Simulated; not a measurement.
`[F][Zn][BH][SiH3]` + `B[Se]C` → `C[Se]B[SiH3]` + `[BH2][Zn][F]`  (redistribution)

Program: an electronic-structure code. Geometries: PBE0-D4/def2-TZVP. ΔE: electronic, gas phase. CBS: MP2 limit from def2 TZ/QZ plus the TZ coupled-cluster correction, frozen cores. Functionals use def2-TZVPP. B3LYP here is the variant with VWN-RPA as its local correlation; programs differ in this. HSE06 is defined as in plane-wave codes. For Se outer-core shells are correlated without core-valence functions, which leaves a few kJ/mol of doubt a bond. Scalar relativity is left out up to krypton. One conformer a species, not always the lowest.

`[F][Zn][BH][SiH3]`:

Cartesian coordinates in Å:
```
F -0.569 2.071 -3.227
Zn -0.577 0.871 -1.939
B -0.578 -0.497 -0.438
Si 0.465 -0.261 1.254
H -1.162 -1.527 -0.614
H -0.009 -1.066 2.412
H 1.827 -0.750 0.871
H 0.603 1.158 1.680
```

`B[Se]C`:

```xyz
8

B     1.531   -0.210   -0.633
Se    0.556    1.024    0.405
C    -1.204    0.191    0.513
H     1.013   -1.206   -1.035
H     2.669    0.069   -0.852
H    -1.185   -0.745   -0.040
H    -1.939    0.869    0.083
H    -1.442    0.008    1.559
```

`C[Se]B[SiH3]`:

```xyz
11

C     0.051   -1.981   -1.548
Se   -0.063   -0.047   -1.310
B     0.017    0.178    0.556
Si   -0.067    2.039    1.298
H     0.938   -2.209   -2.138
H    -0.839   -2.320   -2.076
H     0.115   -2.450   -0.570
H     0.114   -0.794    1.245
H     1.158    2.330    2.096
H    -0.185    3.077    0.236
H    -1.238    2.176    2.211
```

`[BH2][Zn][F]`:

```xyz
5

B    -0.338    0.122   -0.842
Zn    0.413   -0.149    1.028
F     1.063   -0.383    2.647
H     0.363    0.440   -1.757
H    -1.501   -0.030   -1.076
```

Problem. Is it downhill or uphill in electronic energy at CCSD(T)/CBS, and by how much? (Estimate.)

Solution. The program gave: Nearly level: ΔE = -0.3 kcal/mol.

Problem. What do these levels give: r2SCAN-D4, PBE0-D4, r2SCANh-D4, ωB97M-V, B2PLYP, PBE-QIDH, B3LYP, r2SCANh, r2SCAN0, HSE06, CCSD(T)/def2-TZVPP, HF/CBS(def2)? (An estimate is asked.)

Solution. The calculation gave: r2SCAN-D4 0.1, PBE0-D4 -0.1, r2SCANh-D4 0.0, ωB97M-V -0.1, B2PLYP -0.2, PBE-QIDH -0.3, B3LYP 0.3, r2SCANh 0.2, r2SCAN0 0.1, HSE06 0.3, CCSD(T)/def2-TZVPP -0.4, HF/CBS(def2) 0.4 kcal/mol.

Largest T1 diagnostic among the species: 0.016.

In def2-TZVPP, CCSD(T) changes the Hartree–Fock value by −0.8 kcal/mol (the triples alone add −0.2 kcal/mol) and MP2 by −1.2 kcal/mol. Leaving LDA and LC-ωPBE aside and taking each functional with its dispersion term where it has one, the values, not all of them listed here, spread over 0.6 kcal/mol, from BHLYP-D4 to B97M-V.

Wall times of runs on species here (5 to 11 atoms): LC-wPBE/def2-TZVPP single point (4 runs), 1.4 to 3.6 s each; BHLYP-D4/def2-TZVPP single point (4 runs), 1.8 to 4.8 s each; r2SCANh-D4/def2-TZVPP single point (4 runs), 3 to 7.5 s each; B97M-V/def2-TZVPP single point (4 runs), 4.9 to 13 s each; PBE0-D4/def2-TZVP relaxation (4 runs), 10 s to 2.1 min each; PBE0-D4/def2-TZVP vibrational analysis (4 runs), 37 s to 3.3 min each. They ran on 2 to 4 threads of various AMD EPYC and Arm Neoverse processors (where recorded). Some hosts were shared, and the program was a development build.
